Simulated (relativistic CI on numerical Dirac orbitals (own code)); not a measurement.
**Hyperfine structure of Ac⁷⁰⁺, mass number 227**

Method of calculation: Dirac-Coulomb-Breit CI, orbitals from a KLI potential per configuration, model QED, unscaled Slater integrals (own radial code, finite nucleus).

Configurations in the expansion (outside the closed core [Ne]): 3s²3p⁶3d, 3s²3p⁵3d², 3s3p⁶3d², 3s²3p⁶4s, 3s²3p⁶4p, 3s²3p⁶4d, 3s²3p⁵3d4s, 3s²3p⁶4f, 3s²3p⁵3d4p, 3p⁶3d³, 3p⁵3d⁴, 3p⁵3d³4s. Double excitations out of closed p, d and f shells are left out; levels of such configurations are missing from the list, as are those of other unlisted configurations, and high levels can miss mixing partners. These lack a partner that the ground configuration has and come out too high: 3s²3p⁵3d4p.

Nuclear spin I = 3/2, μ = 1.1 μN, Q = 1.74 b (tables of Stone and Pyykkö). The electronic factors are computed for point nuclear moments, without core polarisation or the Bohr-Weisskopf and QED corrections.

```csv
Level,E (eV),A (GHz),B (GHz)
3s²3p⁶3d ²D3/2,0.000,159.8,268
3s²3p⁶3d ²D5/2,182.841,60.67,301
3s²3p⁵3d² ⁴D°1/2,328.584,30.89,
3s²3p⁵3d² ⁴G°9/2,503.055,154.8,-1350
3s²3p⁵3d² ²H°11/2,516.725,149.8,-932
```

Levels with J = 0, under 50 % of one LS term, or S terms without an open s electron are left out. Small factors come from cancelling terms and can be off by tens of per cent or more.

At this charge energies of transitions that change n are usually good to better than 1 %, and those within a shell (Δn = 0) to a few per cent.

Give the hyperfine levels of 3s²3p⁶3d ²D3/2 relative to its centre of gravity.

With K = F(F + 1) − I(I + 1) − J(J + 1), E = AK/2 + B[¾K(K + 1) − I(I + 1)J(J + 1)]/[2I(2I − 1)J(2J − 1)]: F = 0: -263.8, F = 1: -372.4, F = 2: -321.1, F = 3: 426.7 GHz.

LS names give the leading component of a level, which can be under half, so a name can repeat, a term be missing and a line seem to break the LS rules.

Time and hardware: the run behind this took 0.81 s of wall time on one thread of Arm Neoverse N1. The host was shared with other jobs.
